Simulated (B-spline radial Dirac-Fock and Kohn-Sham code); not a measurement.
# Compton profile of Fr⁵³⁺

System: Fr⁵³⁺, configuration 1s2 2s2 2p6 3s2 3p6 3d10 4s2 4p4.

The computed values come from a radial atomic solver: the impulse approximation on Dirac-Fock orbitals of the configuration average with a finite nucleus. pz is in atomic units of momentum; subshell profiles are per electron, for a selection of subshells; open shells are spread over both j values by their weights.

```
 pz   J total  J 1s1/2   J 3p1/2   J 4s1/2   J 4p3/2
2.5     1.171  0.00808    0.0360    0.0703    0.0679
  3     1.131  0.00807    0.0359    0.0592    0.0652
  4     1.041  0.00805    0.0355    0.0391    0.0565
  5    0.9460  0.00803    0.0347    0.0250    0.0447
  7    0.7766  0.00797    0.0317    0.0147    0.0214
 10    0.6064  0.00784    0.0240    0.0134   0.00796
 15    0.3951  0.00755    0.0103   0.00386   0.00619
 20    0.2421  0.00716   0.00333   0.00162   0.00204
 30    0.1030  0.00619   0.00139  0.000921  0.000546
 40   0.05086  0.00514   0.00120  0.000193  0.000431
 60   0.01698  0.00325  0.000427  5.07e-05  0.000109
100  0.003886  0.00117  4.87e-05  2.56e-05  6.97e-06
```

Task: What is the peak value J(0), and which subshell contributes most to it?

Result: J(0) = 1.268. The 4s1/2 subshell gives the largest part, 17 %.

Mean momentum ⟨p⟩ by subshell (a.u.): 1s1/2 100, 2s1/2 35.8, 2p1/2 46.7, 2p3/2 38.8, 3s1/2 18.3, 3p1/2 21.7, 3p3/2 19.4, 3d3/2 23.2, 3d5/2 22.5, 4s1/2 11.3, 4p1/2 12.7, 4p3/2 11.9.
